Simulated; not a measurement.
Results of a calculation; reference values are marked as such.
Isoelectronic series with 38 electrons, all held in the configuration [Kr] 5s2, which need not be the ground one along the series. Level of theory: Dirac Kohn-Sham, PBE, spin-unpolarised, spherical densities, finite nucleus; Fermi nuclear charge, rms radius of each element as measured or else 0.836 A^(1/3) + 0.57 fm (a radial shooting solver on a logarithmic mesh with Libxc functionals). Total energies (hartree) and orbital eigenvalues (eV):

\begin{tabular}{lrrrr}
ion & E (hartree) & 5s1/2 & 4p3/2 & 4p1/2 \\ \hline
Sr & -3179.76593 & -3.5258 & -22.4434 & -23.6034 \\
Tc5+ & -4279.42916 & -53.5487 & -115.5864 & -118.9732 \\
Cd10+ & -5560.96455 & -137.5528 & -258.3907 & -265.7852 \\
I15+ & -7028.63196 & -252.4839 & -446.8395 & -460.7455 \\
Ce20+ & -8688.0388 & -397.9238 & -680.0036 & -703.8296 \\
Eu25+ & -10546.0181 & -574.1486 & -957.6792 & -995.9481 \\
Er30+ & -12610.8613 & -781.8027 & -1279.969 & -1338.572 \\
Ta35+ & -14892.4821 & -1021.810 & -1647.148 & -1733.657 \\
Pt40+ & -17402.8123 & -1295.363 & -2059.608 & -2183.670 \\
Bi45+ & -20156.2350 & -1603.942 & -2517.828 & -2691.668 \\
Ra50+ & -23170.0196 & -1949.352 & -3022.368 & -3261.438 \\
Np55+ & -26466.6336 & -2333.875 & -3573.841 & -3897.705 \\
Cf60+ & -30072.3168 & -2760.222 & -4172.931 & -4606.425 \\
Lr65+ & -34021.4044 & -3231.810 & -4820.362 & -5395.242 \\
Hs70+ & -38359.4693 & -3753.014 & -5516.886 & -6274.208 \\
Og80+ & -48446.5494 & -4966.639 & -7060.450 & -8361.258 \\
\end{tabular}

Run times: 16 timed runs behind this needed 0.13 to 0.15 s of wall time each (median 0.14 s), on one thread (processor not recorded).
